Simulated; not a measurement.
The same path of CH$_{6}$NOSi (10 atoms, charge 1, multiplicity 1) was run 3 times with different band settings. The coordinate that changes most is the dihedral H5–N1–Si2–C3.

Theory: RKS PBE0/def2-SVP.

Relaxed end points:

```xyz
10
Properties=species:S:1:pos:R:3
N -0.932 0.786 0.331
Si 0.004 -0.846 0.457
C 1.304 -0.312 -0.891
O 1.138 0.791 -1.355
H -0.941 1.352 1.187
H -1.901 0.709 0.002
H -0.378 1.301 -0.399
H 0.511 -0.922 1.846
H -0.952 -1.902 0.051
H 2.147 -0.957 -1.227
```

```xyz
10
Properties=species:S:1:pos:R:3
N -0.687 0.926 0.514
Si 0.146 -0.763 0.567
C 0.827 -0.585 -1.249
O 0.537 0.446 -1.806
H -1.710 0.913 0.606
H -0.447 1.257 -0.456
H -0.327 1.613 1.186
H 1.159 -0.691 1.644
H -0.938 -1.754 0.752
H 1.440 -1.363 -1.759
```

Common settings: optimiser quadratic models (default); start path IDPP; force threshold 0.03 eV/Å; end points relaxed.

| run | movable images | climbing image | spring | iteration limit |
| --- | --- | --- | --- | --- |
| 1 | 7 | yes | 5.0 eV/Å² | 35 |
| 2 | 8 | no | 5.0 eV/Å² | 37 |
| 3 | 7 | yes | 20.0 eV/Å² | 54 |

**Question.** What does each run give, and how far can it be trusted?

**Answer.** Run 1: converged after 8 iterations, highest image 0.107 eV above the first end. A vibrational analysis at the climbing image gives one clearly imaginary mode, 176i cm⁻¹: a first-order saddle point.
Run 2: converged after 8 iterations, highest image 0.103 eV above the first end. No image climbed, so the highest image needn't sit at the top of the path.
Run 3: converged after 8 iterations, highest image 0.107 eV above the first end. Another band between the same ends (7 images) ends at a top of the same energy, where a vibrational analysis finds 1 clearly imaginary mode.
Limits of this set-up: the dipole of an ion depends on the origin.

Wall-clock times: PBE0/def2-SVP relaxation (2 runs, 10 atoms), 38 to 51 s each; PBE0/def2-SVP vibrational analysis, 4 min; PBE0/def2-SVP path search (3 runs, 10 atoms), 5.9 to 6.7 min each. They ran on one thread of Arm Neoverse N1. Launch command: `dft run input.yaml --threads 1 --pin off --max-ram 2048MiB --backend cpu --events-out ev --progress --plain --runs-dir out`. This isn't a like-for-like benchmark. The hosts were shared, and the program was a development build.
